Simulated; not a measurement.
Species: Pu65+. Configuration: [Ar] 3d10 4s1 (the NIST ground configuration).

All-electron calculation, non-relativistic Kohn-Sham, LDA (Slater exchange, Perdew-Wang correlation), spin-unpolarised, spherical densities, point nucleus; relativity is left out, which matters for an element this heavy. Program: a radial shooting solver on a logarithmic mesh with Libxc functionals.

Energy parts (hartree):
part                       energy
total                 -23295.7917
kinetic                23292.7134
electron-nucleus      -49854.0311
Hartree                 3545.1246
exchange-correlation    -279.5987

Orbitals (lengths in bohr, moments of r in powers of bohr; <r^-3> diverges for s and p1/2; r(max) is where P^2 peaks; r(90%) holds 90 % of the orbital's charge):
| orbital | occ. | eigenvalue (hartree) | r(90%) | r(max) | <r> | <r^-3> |
|---|---|---|---|---|---|---|
| 1s | 2 | -4008.906 | 0.0286 | 0.01069 | 0.01609 | - |
| 2s | 2 | -819.5376 | 0.103 | 0.05770 | 0.06710 | - |
| 2p | 6 | -799.1206 | 0.0911 | 0.04461 | 0.05655 | 30240 |
| 3s | 2 | -308.7601 | 0.236 | 0.1538 | 0.1630 | - |
| 3p | 6 | -299.2078 | 0.228 | 0.1438 | 0.1541 | 7269 |
| 3d | 10 | -281.8161 | 0.203 | 0.1115 | 0.1330 | 1326 |
| 4s | 1 | -160.3014 | 0.433 | 0.3095 | 0.3082 | - |

The highest occupied level is 4s at -4362.0 eV. Virial ratio -V/T = 2.00013.

Cost: the calculation behind this took 0.06 s on one thread (processor not recorded).
